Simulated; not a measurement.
Candidate structures and what became of them. NbF3Cl. Multiplicity 2 throughout.

Calculation: PBE0-D3(BJ)/def2-TZVP with def2 ECPs, unrestricted.

|  | start | first stationary point | final structure | point group | ΔE (kcal/mol) |
|---|---|---|---|---|---|
| A | seesaw, trans F/F | minimum | same bonds, four-coordinate with largest angles of 130° and 123° | Cs | 0.0 |
| B | trigonal monopyramidal, F at the apex | minimum | same bonds, four-coordinate with largest angles of 130° and 123° | Cs | 0.0 |
| C | square pyramidal with the centre at the apex | minimum | same bonds, four-coordinate with largest angles of 130° and 123° | Cs | 0.0 |
| D | tetrahedral | first-order saddle (Cs; four-coordinate with largest angles of 119° and 119°; against the end: sorted bond angles differing by up to 18°) | same bonds, four-coordinate with largest angles of 130° and 123° | Cs | 0.0 |
| E | seesaw, trans Cl/F | minimum | same bonds, four-coordinate with largest angles of 130° and 123° | Cs | 0.0 |
| F | square planar, trans Cl/F, F/F | saddle of order 1 or more (C2v; square planar, trans Cl/F, F/F; against the end: sorted bond angles differing by up to 57°) | same bonds, four-coordinate with largest angles of 130° and 123° | Cs | 0.0 |
| G | square pyramidal with the centre at the apex | minimum | same bonds, four-coordinate with largest angles of 130° and 123° | Cs | 0.0 |
| H | trigonal monopyramidal, Cl at the apex | first-order saddle (Cs; four-coordinate with largest angles of 119° and 119°; against the end: sorted bond angles differing by up to 18°) | same bonds, four-coordinate with largest angles of 130° and 123° | Cs | 0.0 |
| I | square planar, trans Cl/F, F/F | saddle of order 1 or more (C2v; square planar, trans Cl/F, F/F; against the end: sorted bond angles differing by up to 57°) | same bonds, four-coordinate with largest angles of 130° and 123° | Cs | 0.0 |

A symmetric start tends to keep its symmetry and may stop on a saddle point; such points were followed down their imaginary modes. ΔE is the electronic energy of the final structure above the lowest one found. Bonds are judged by distance (1.2 times the sum of covalent radii, 1.32 for bridging hydrogen, 1.5 where pieces are held stiffly; atoms across a flat four-ring of two O, N, S or halogen bridges, and doubly bridged s-block atoms, are not joined). An optimiser finds the nearest stationary point, so a lower structure may exist.
Spin–orbit coupling is left out, which matters for heavy atoms. The multiplicity was held at 2; other spin states were not compared, and one may lie lower.
